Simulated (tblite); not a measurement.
C₄H₁₁FSi₂.
Structure used (GFN2-xTB), in Å, numbered top down from 1:
```
atom  x, y, z in Å
C1    -1.2898   -1.9024   -0.5819
C2    -0.5796   -0.7283    0.0814
Si3   -1.5684    0.9285    0.1269
C4    -0.1844    1.7049   -0.9559
Si5    0.8333    0.0812   -0.9479
C6     2.4610    0.2131    0.0583
F7     3.3624    1.0267   -0.6013
H8    -2.1543   -2.2141    0.0025
H9    -0.6229   -2.7577   -0.6807
H10   -1.6361   -1.6292   -1.5760
H11   -0.2552   -1.0521    1.0728
H12   -2.8770    0.8561   -0.5239
H13   -1.7068    1.5169    1.4607
H14    0.3136    2.5660   -0.5194
H15   -0.5181    2.0132   -1.9424
H16    1.1444   -0.5253   -2.2455
H17    2.9595   -0.7502    0.1872
H18    2.3095    0.6592    1.0440
```

Method: GFN2-xTB as coded in tblite; computed harmonic values from a numerical Hessian at the method's own geometry, unscaled. The method is semi-empirical: single wavenumbers can be off by several per cent or more. Modes of hydrogen on silicon can be 10 to 20 % off. One conformer, not necessarily the lowest.

Harmonic wavenumbers (cm⁻¹): 25.9, 52.4, 95.6, 156.2, 212.9, 220.7, 274.7, 285.5, 357.2, 443.2, 496.4, 540.3, 592.9, 599.2, 645.4, 665.8, 684.1, 695.6, 722.5, 738.8, 769.0, 798.2, 925.6, 989.9, 1011.6, 1025.8, 1082.0, 1103.9, 1122.2, 1205.3, 1276.9, 1280.3, 1417.2, 1446.2, 1457.8, 1513.4, 1514.3, 2238.1, 2244.5, 2257.6, 2944.9, 2954.0, 2960.8, 3002.3, 3011.1, 3015.8, 3025.0, 3029.2.

A = 2819, B = 1071, C = 881.8 MHz; mass 134.038 u (most abundant isotopes); point group C1, symmetry number 1.

Zero-point energy?

½Σν̃ = 29564 cm⁻¹ = 84.53 kcal/mol.

What is S at 298.15 K and 1 bar for an ideal gas of classical rigid rotors and harmonic oscillators?

Translation 40.62, rotation 29.18, vibration 31.22: S = 101.0 cal/(mol K).

And Cp and H(298.15 K) − H(0)?

Cp = 40.03 cal/(mol K), of which vibrations give 32.09 (their classical limit is 48 R = 95.4); H(298.15 K) − H(0) = 7.13 kcal/mol without the zero-point energy, 4.76 from vibrations.

Which modes carry the vibrational entropy at 298.15 K?

25.9 cm⁻¹: 6.12; 52.4 cm⁻¹: 4.72; 95.6 cm⁻¹: 3.54; 156.2 cm⁻¹: 2.60; 212.9 cm⁻¹: 2.02; 220.7 cm⁻¹: 1.95 cal/(mol K); the other 42 give 10.27 together.

Blend soft modes into free rotors: weight 1/[1 + (100 cm⁻¹/ν̃)⁴] for the oscillator and the rest for a rotor with moment μB/(μ + B), μ = h/(8π²ν), B = 10⁻⁴⁴ kg m². What vibrational entropy results?

27.81 cal/(mol K) in place of 31.22, which changes −T·S at 298.15 K by +1.02 kcal/mol.

What must be added to the electronic energy to get the Gibbs energy at 298.15 K and 1 bar?

ZPE + [H(298.15 K) − H(0)] − T·S = 84.53 + 7.13 − 30.12 = 61.54 kcal/mol.

How do the functions run with temperature in this model?

```tsv
T (K)	S (cal/(mol K))	Cp (cal/(mol K))	H − H(0) (kcal/mol)	G − H(0) (kcal/mol)	ln q(vib)
50	60.3	13.4	0.53	-2.48	0.98
100	71.2	18.6	1.33	-5.78	2.34
373.15	110.8	47.3	10.41	-30.93	9.69
500	126.1	57.2	17.07	-45.97	13.08
750	152.0	70.7	33.19	-80.85	19.43
1000	173.7	79.6	52.05	-121.64	25.25
```

q(vib) and H(0) count from the zero-point level.

Hindered rotation and anharmonicity are outside this model. Other conformers, if any are populated, would add a mixing term that is left out. The structure is chiral; the term R ln 2 for an equal mix with its mirror image is left out.

On one thread, Arm Neoverse V1 (aarch64), shared host, this took 0.74 s wall. This covers the Hessian and the dipole derivatives.
